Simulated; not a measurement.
Results of a calculation; reference values are marked as such.
Successive ionisation energies (eV) of one element, from differences of total energies of ions in their ground configurations, starting at charge 0: 5.640, 10.352, 21.477, 35.036, 49.867, 65.764. Level of theory: scalar-relativistic Kohn-Sham, SCAN, spin-polarised, spherical densities, finite nucleus; open shells are filled with parallel spins first (spin-orbit coupling, left out, can overturn this in heavy ions); meta-GGA in the generalised Kohn-Sham scheme; Fermi nuclear charge, rms radius 5.7436 fm (a radial shooting solver on a logarithmic mesh with Libxc functionals). Which element is it?

Answer. Neptunium (Z = 93). The first species listed is Np in [Rn] 5f4 6d1 7s2, the last Np5+ in [Rn] 5f2.

Timing: 7 timed runs behind this took 0.33 to 4.4 s of wall time each (median 0.35 s), on one thread (processor not recorded).
